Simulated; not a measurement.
# Molecular dynamics of C₃H₆FIn

input.yaml

```yaml
crystal:
  periodic: [false, false, false]
  atoms:
    - { symbol: C, position_ang: [-2.025203, 0.41647, 0.681418] }
    - { symbol: In, position_ang: [0.055854, 0.603424, 1.046175] }
    - { symbol: C, position_ang: [1.708869, -0.053521, -0.207208] }
    - { symbol: C, position_ang: [1.519022, -0.715369, -1.401314] }
    - { symbol: F, position_ang: [0.372176, -1.185242, -1.78964] }
    - { symbol: H, position_ang: [-2.349881, -0.56688, 0.403054] }
    - { symbol: H, position_ang: [-2.452855, 1.091143, -0.095122] }
    - { symbol: H, position_ang: [-2.496452, 0.77963, 1.622583] }
    - { symbol: H, position_ang: [0.520329, 1.215251, 2.604604] }
    - { symbol: H, position_ang: [2.729159, 0.363256, 0.095676] }
    - { symbol: H, position_ang: [2.268903, -0.836668, -2.197905] }
basis:
  gaussian: { orbitals: def2-SVP }
hamiltonian:
  xc: r2scanh
  dispersion: d4
md:
  timestep: 1.0
  n_steps: 150
  ensemble: nvt_nose_hoover
  temperature: 300.0
  initial_velocities: maxwell_boltzmann
  seed: 716942
  nose_hoover: { tau: 50.0, chain_length: 1 }
scf:
  lower_state_search: "off"
```

Command:

```bash
$ dft run input.yaml --threads 2 --pin off --max-ram 3072MiB --backend cpu --events-out ev --progress --plain --runs-dir out
```

It goes on from the last frame of an earlier run, with new velocities.

Output, in part (step lines, the closing report, with atoms numbered from 0):

```
md step     0: t =     0.00 fs  T =   300.0 K  F+E_penalty+E_count = -11091.23254410 eV  E_kin = 0.349002 eV  conserved = -11090.88354210 eV  (16 SCF iters)
[... lines left out ...]
Total energy: -11091.24237728 eV, -407.5956394510 hartree
Atom 0 at    -1.869833     0.319498     0.145058 Å, force    -0.268326    -1.656652     0.642688 eV/Å
Atom 1 at     0.098880     0.576354     1.080571 Å, force    -0.623708    -0.216418    -0.032507 eV/Å
Atom 2 at     1.674822     0.133529    -0.307174 Å, force    -0.108012     1.697659     1.614699 eV/Å
Atom 3 at     1.341930    -0.521483    -1.364326 Å, force    -0.308253    -3.192594    -2.580048 eV/Å
Atom 4 at     0.128616    -1.155989    -1.487710 Å, force     0.606755     0.532163    -0.112093 eV/Å
Atom 5 at    -2.197909    -0.777382     0.184643 Å, force     0.799054     1.063894    -0.097924 eV/Å
Atom 6 at    -1.765025     0.572367    -0.897558 Å, force     0.134318     0.104793    -0.717247 eV/Å
Atom 7 at    -2.750045     0.819542     0.529569 Å, force    -0.154457     0.676452     0.458748 eV/Å
Atom 8 at     0.589939     0.935012     2.683783 Å, force    -0.079566     0.116019     0.152970 eV/Å
Atom 9 at     2.661873     0.550752    -0.369374 Å, force     0.735671     0.248736     0.301381 eV/Å
Atom 10 at     2.034491    -0.906069    -2.165234 Å, force    -0.733475     0.625947     0.369332 eV/Å
Dipole moment:     0.147022     0.127678    -0.032357 e Å
```

The steps, from the saved trajectory:

```csv
time (fs),T (K),potential energy less start (eV),conserved less start (meV/atom)
0.0,300,0.000,0.00
5.0,385,-0.101,-0.18
10.0,333,-0.038,0.15
15.0,334,-0.043,0.02
20.0,284,0.016,0.31
25.0,359,-0.077,0.07
30.0,231,0.074,0.47
35.0,346,-0.064,0.32
40.0,284,0.004,0.47
45.0,249,0.043,0.61
50.0,310,-0.034,0.48
55.0,272,0.008,0.69
60.0,283,-0.013,0.46
65.0,257,0.012,0.59
70.0,238,0.028,0.46
75.0,303,-0.054,0.30
80.0,220,0.038,0.36
85.0,248,0.000,0.12
90.0,259,-0.015,0.20
95.0,323,-0.095,-0.16
100.0,253,-0.013,0.07
105.0,329,-0.106,-0.28
110.0,311,-0.085,-0.09
115.0,229,0.009,-0.22
120.0,204,0.041,-0.06
125.0,274,-0.039,-0.20
130.0,241,0.006,-0.10
135.0,284,-0.038,-0.11
140.0,274,-0.019,-0.04
145.0,315,-0.056,0.09
150.0,283,-0.010,0.02
```

The run went to its last step. The conserved energy stayed within 0.69 meV per atom of its start (net change 0.022 meV per atom), so the integration is sound. The mean temperature of the second half is 14 % below the set value. A run of 0.15 ps of so small a system gives no equilibrium averages.

The same pairs are bonded in the first frame and the last. Pairs count as bonded within 1.25 times the sum of covalent radii (0.12 Å more for H–H).

Last frame:

```xyz
11
Properties=species:S:1:pos:R:3
C -1.870 0.320 0.145
In 0.099 0.576 1.081
C 1.675 0.134 -0.307
C 1.342 -0.521 -1.364
F 0.129 -1.156 -1.488
H -2.198 -0.777 0.185
H -1.765 0.572 -0.898
H -2.750 0.820 0.530
H 0.590 0.935 2.684
H 2.662 0.551 -0.369
H 2.034 -0.906 -2.165
```

Run time: 16 min on 2 threads of Arm Neoverse N1, on a shared host, peak memory 0.24 GiB.
